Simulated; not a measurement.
`[CH3][Al]([CH3])[OH]`, 11 atoms. The species carries charge 0 and has multiplicity 1. All runs use 2 threads of a server CPU on a shared host. Correlated methods freeze the cores.

How many basis functions does each run have, and how long does it take? RKS BLYP-D4/def2-TZVPP energy; RHF-MP2/def2-QZVPP energy; RKS PBE0-D4/def2-QZVPP energy; RHF-CCSD(T)/def2-SVP energy; RKS ωB97M-V/def2-SVP energy; RKS PBE0-D4/def2-SVP energy; RKS PBE-D4/def2-TZVPP energy and forces; direct RPA on PBE orbitals/def2-TZVPP energy; RKS ωB97M-V/def2-QZVPP energy; RKS CAM-B3LYP-D4/def2-TZVPP energy; RKS PBE0-D4/def2-TZVP frequencies; RHF-CCSD(T)/def2-TZVPP energy. (Estimate.)

The program gave: Other jobs shared the machine, so times are rough.

```tsv
level	job	functions	wall time	peak host memory (GiB)
RKS PBE0-D4/def2-SVP	energy	95	2.1 s	0.18
RKS BLYP-D4/def2-TZVPP	energy	233	4.6 s	0.26
RKS PBE-D4/def2-TZVPP	energy and forces	233	5.5 s	0.26
RKS CAM-B3LYP-D4/def2-TZVPP	energy	233	7.5 s	0.52
RHF-CCSD(T)/def2-SVP	energy	95	7.5 s	0.36
RKS ωB97M-V/def2-SVP	energy	95	9.5 s	0.26
direct RPA on PBE orbitals/def2-TZVPP	energy	233	15 s	0.53
RKS PBE0-D4/def2-QZVPP	energy	451	17 s	1.3
RKS ωB97M-V/def2-QZVPP	energy	451	44 s	1.5
RHF-MP2/def2-QZVPP	energy	451	44 s	2.3
RHF-CCSD(T)/def2-TZVPP	energy	233	3.5 min	4.1
RKS PBE0-D4/def2-TZVP	frequencies	172	4.7 min	0.39
```
